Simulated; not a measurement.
Results of a calculation; reference values are marked as such.
Neutral neon, configuration [He] 2s1 2p6 3p1 (not the ground configuration). Code: a radial shooting solver on a logarithmic mesh with Libxc functionals. Model: non-relativistic Kohn-Sham, Wu-Cohen GGA, spin-unpolarised, spherical densities, point nucleus.

Unscreened Slater integrals over Kohn-Sham orbitals (eV).

\begin{tabular}{lr}
integral & value \\ \hline
F0(3p,3p) & 4.0401 \\
F2(3p,3p) & 2.0677 \\
F0(3p,2p) & 5.4501 \\
F2(3p,2p) & 0.44623 \\
G0(3p,2p) & 0.16377 \\
G2(3p,2p) & 0.14518 \\
F0(3p,2s) & 5.4469 \\
G1(3p,2s) & 0.13715 \\
F0(3p,1s) & 5.6471 \\
G1(3p,1s) & 0.081321 \\
F0(2p,2p) & 28.506 \\
F2(2p,2p) & 12.762 \\
F0(2p,2s) & 28.399 \\
G1(2p,2s) & 17.135 \\
F0(2p,1s) & 41.165 \\
G1(2p,1s) & 4.7060 \\
F0(2s,2s) & 28.526 \\
F0(2s,1s) & 40.593 \\
G0(2s,1s) & 3.0107 \\
F0(1s,1s) & 161.91 \\
\end{tabular}

Derived for the open shells (J is the average intra-shell exchange parameter used in DFT+U). 3p: J = F2/5 = 0.4135 eV.

The calculation behind this took 0.07 s of wall time on one thread (processor not recorded).
